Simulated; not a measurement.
Spin states of [HSiO]+ (hydrogen on silicon, not the SiOH+ isomer), started from a rough xTB geometry. Each multiplicity (1, 3) was relaxed separately from this start (or a copy with other small noise):

```xyz
3

O      1.4497    -0.0606     0.0292
Si    -0.0143     0.0214    -0.0165
H     -1.4354     0.0392    -0.0127
```

Charge 1. Energies are electronic, without zero-point terms. Only these multiplicities were tried. The multiplicity alone is fixed; the spatial state is the one that the search reached.

Question: What spin state does PBE/def2-TZVP (unrestricted) prefer here?

Answer: Singlet < triplet. The singlet lies lowest; the triplet follows 51.8 kcal/mol above it.

| state | ΔE (kcal/mol) | <S²> | point group | bonding | Hessian |
|---|---|---|---|---|---|
| singlet | 0.0 | 0.00 | C∞v | same bonds | minimum |
| triplet | 51.8 | 2.01 | Cs | same bonds | minimum |

- singlet: distances H3–Si2 1.500 Å.
- triplet: distances H3–Si2 1.530 Å.
